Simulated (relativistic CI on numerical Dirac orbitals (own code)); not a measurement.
# Hyperfine structure of Th4+, mass number 229

Calculated at this level of theory: Dirac-Coulomb-Breit CI, separate exchange-only KLI orbitals for each configuration, a model potential for QED, valence Slater integrals scaled by 0.85, P86 correlation energy added to each configuration (own radial code, finite nucleus).

Configurations in the expansion (outside the closed core [Xe] 4f14 5d10): 6s2 6p6, 6s2 6p5 6d, 6s2 6p5 5f, 6s2 6p5 6f, 6s2 6p5 7s, 6s 6p6 6d, 6s2 6p5 7p, 6s2 6p5 7d, 6s2 6p5 8s, 6s 6p6 6f, 6s2 6p5 8p, 6p6 5f2, 6p5 5f2 6d, 6p5 5f3, 6p5 5f2 6f, 6p5 5f2 7s, 6p5 5f2 7p. Double excitations out of closed p, d and f shells are left out; levels of such configurations are missing from the list, as are those of other unlisted configurations, and high levels can miss mixing partners.

Nuclear spin I = 5/2, μ = 0.46 μN, Q = 3.11 b (tables of Stone and Pyykkö). The electronic factors are computed for point nuclear moments, without core polarisation; leaving it out makes A of s and p electrons in near-neutral atoms 20 to 40 % too small, and it can dominate for d and f shells.

```csv
Level,E (cm⁻¹),A (MHz),B (MHz)
6s2 6p5 5f 3D_1,137889.8,-322.5,-1820
6s2 6p5 5f 3D_2,142818.5,-4.165,6610
6s2 6p5 5f 3G_4,146172.4,320.5,-22000
6s2 6p5 5f 3G_5,146984.3,238.8,-21700
6s2 6p5 5f 1F_3,152434.7,200.8,6350
6s2 6p5 5f 3F_4,157352.0,188.2,7040
6s2 6p5 5f 1D_2,161815.4,-103.2,4300
6s2 6p5 6d 3P°_1,166047.1,238.5,5520
```

Levels with J = 0, under 50 % of one LS term, or S terms without an open s electron are left out. Small factors come from cancelling terms and can be off by tens of per cent or more.

At this charge configurations can still be misplaced by up to about 7 % of their energy. Levels and lines within the n = 5 or 6 shells can be off by up to 10 % or somewhat more, and those that change n by about 2 %, since core polarisation is missing. Levels that differ in their count of f electrons can be misplaced by several ten thousand cm⁻¹, since the correlation energy of f electrons is missing or only estimated; rates across such gaps can be off by orders of magnitude.

Q: Give the hyperfine levels of 6s2 6p5 5f 3D_1 relative to its centre of gravity.

A: With K = F(F + 1) − I(I + 1) − J(J + 1), E = AK/2 + B[¾K(K + 1) − I(I + 1)J(J + 1)]/[2I(2I − 1)J(2J − 1)]: F = 3/2: -145, F = 5/2: 1778, F = 7/2: -1261 MHz.

LS names give the leading component of a level, which can be under half, so a name can repeat, a term be missing and a line seem to break the LS rules.

The calculation behind this took 4.8 s of wall time on one thread of Arm Neoverse N1. The host was shared, so the time is rough.
